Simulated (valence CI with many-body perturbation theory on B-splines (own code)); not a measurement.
Results of a calculation; reference values are marked as such.
**Ac6+: what the settings do**

Method: valence CI with perturbative core correlation (CI+MBPT): five valence electrons over a frozen Dirac-Fock core [Xe] 4f14 5d10, a basis of 6 s, 6 p, 5 d, 3 f, 1 g functions for each j, with the one-electron correlation potential Σ1, the two-electron term Σ2, the three-electron term Σ3, Breit, model QED; selected CI, second order for the rest, scaled by the run's own slope (own B-spline code, finite nucleus).

Against measured spectra of neutral and singly charged lanthanides and actinides this method errs by a few hundred cm⁻¹ within a configuration and by up to about 5,000 between configurations. No measured levels were compared; by estimate levels hold to about 250 cm⁻¹ or 0.2 % of their energy and the worst to 1 %, as in measured heavy ions of charge 2 to 7; those with d or f electrons hold less well. Among the levels kept, up to 660 cm⁻¹ of a level comes from second order outside the variational space, and about a tenth of that is noise between levels of different J, which matters for small intervals.

The reference run has the lowest level (6s^2 6p1/2^2 6p3/2) J=3/2 and an ionisation energy of 79.9382 eV. Its largest variational space holds 10000 state functions.

Levels are named by their leading jj configuration (3d3/2^4 stands for four electrons in 3d with j = 3/2), which in mixed levels can hold well under half, so a name can repeat and another be missing. Letters in brackets count levels of one name in rising energy.

Changed runs:
A. correlating orbitals by l 3 3 3 2 1 → 3 4 4 4 0; scale of Σ1 1 → 0; scale of Σ2 1 → 0; three-electron term on → off
B. scale of Σ2 1 → 0
C. correlating orbitals by l 3 3 3 2 1 → 4 4 3 0 0
D. start configuration 6s2 6p3 → 6s5 (bad on purpose)

Excitation energies of the reference run in cm⁻¹, and shifts in cm⁻¹:

```tsv
Level	Reference	A	B	C
(6s^2 6p1/2 6p3/2^2) J=3/2	56848	-3820	-1090	-245
(6s^2 6p1/2 6p3/2^2) J=5/2	65195	-3420	-591	+14
(6s^2 6p1/2 6p3/2^2) J=1/2	77880	-2440	-47	+414
(6s^2 6p3/2^3) J=3/2	136119	-6391	-1347	+151
(5f5/2 6s^2 6p1/2^2) J=5/2	136335	+11759	+8902	+1636
(5f7/2 6s^2 6p1/2^2) J=7/2	143640	+10962	+8778	+1701
(6s^2 6p1/2^2 6d3/2) J=3/2	180703	-6780	-826	+536
(6s 6p1/2^2 6p3/2^2) J=5/2	184607	-8941	-3686	-191
(5f5/2 6s^2 6p1/2 6p3/2) J=7/2 [a]	189914	+7267	+7476	+1452
(5f5/2 6s^2 6p1/2 6p3/2) J=5/2 [a]	191318	+7791	+7753	+1529
(5f5/2 6s^2 6p1/2 6p3/2) J=3/2 [a]	195655	+8453	+8222	+1522
(5f7/2 6s^2 6p1/2 6p3/2) J=9/2 [a]	196255	+7108	+7353	+1532
Ionisation energy (eV)	79.9382	-0.9974	+0.4244	-0.1131
```

Run D: It gave no result: a shell was given more electrons than it holds. The program said: "a valence shell holds more than 4l+2 electrons".

Time and hardware: 4 of the runs behind this took 87 s to 2 min of wall time each, on one thread of Arm Neoverse V1. The hosts were shared, so the times are rough.
